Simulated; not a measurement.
```yaml
crystal:
  periodic: [false, false, false]
  atoms:
    - {symbol: Cd, position_ang: [1.686019, 0.093921, -0.450878]}
    - {symbol: Cd, position_ang: [-1.581745, -0.428387, 0.607713]}
    - {symbol: S, position_ang: [0.470301, -1.508701, 0.707358]}
    - {symbol: F, position_ang: [2.732576, 1.404296, -1.410345]}
    - {symbol: F, position_ang: [-3.307152, 0.438871, 0.546152]}
basis:
  gaussian: {orbitals: def2-TZVPD}
magnetization: {spin_polarized: true, initial_magnetization: 2}
hamiltonian: {xc: {name: PBE1PBE}, dispersion: d3bj}
```

```sh
$ dft run in.yaml --threads 4 --pin off --events-out ev --progress --plain --max-ram 3916MiB
```

It prints (some lines left out):

```
Error: YAML parse error: error: line 12 column 19: hamiltonian.xc: no functional is named "PBE1PBE"; the names, which are not case-sensitive, are SVWN5, SPW92, PBE, PBE0, PBEsol, revPBE, revPBE0, RPBE, rPW86-PBE, HSE06, wPBEh, LC-wPBE, HISS, HF, BLYP, B3LYP, B3LYP5, BHLYP, CAM-B3LYP, r2SCAN, r2SCANh, r2SCAN0, r2SCAN50, B97, wB97, wB97X, wB97X-V, B97M-V, wB97M-V, B2PLYP, B2GP-PLYP, PBE0-DH, PBE-QIDH
  --> <input>:12:19
   |
10 |   gaussian: {orbitals: def2-TZVPD}
11 | magnetization: {spin_polarized: true, initial_magnetization: 2}
12 | hamiltonian: {xc: {name: PBE1PBE}, dispersion: d3bj}
   |                   ^ hamiltonian.xc: no functional is named "PBE1PBE"; the names, which are not case-sensitive, are SVWN5, SPW92, PBE, PBE0, PBEsol, revPBE, revPBE0, RPBE, rPW86-PBE, HSE06, wPBEh, LC-wPBE, HISS, HF, BLYP, B3LYP, B3LYP5, BHLYP, CAM-B3LYP, r2SCAN, r2SCANh, r2SCAN0, r2SCAN50, B97, wB97, wB97X, wB97X-V, B97M-V, wB97M-V, B2PLYP, B2GP-PLYP, PBE0-DH, PBE-QIDH
```

Task: What is wrong with this run?

Result: The method's name isn't one that the program takes here. The input was rejected before any iteration.

The run behind this (5 atoms in its input) lasted 0.05 s of wall time on 4 threads of Arm Neoverse V1. The host was shared, so the time is rough. The program was a development build.
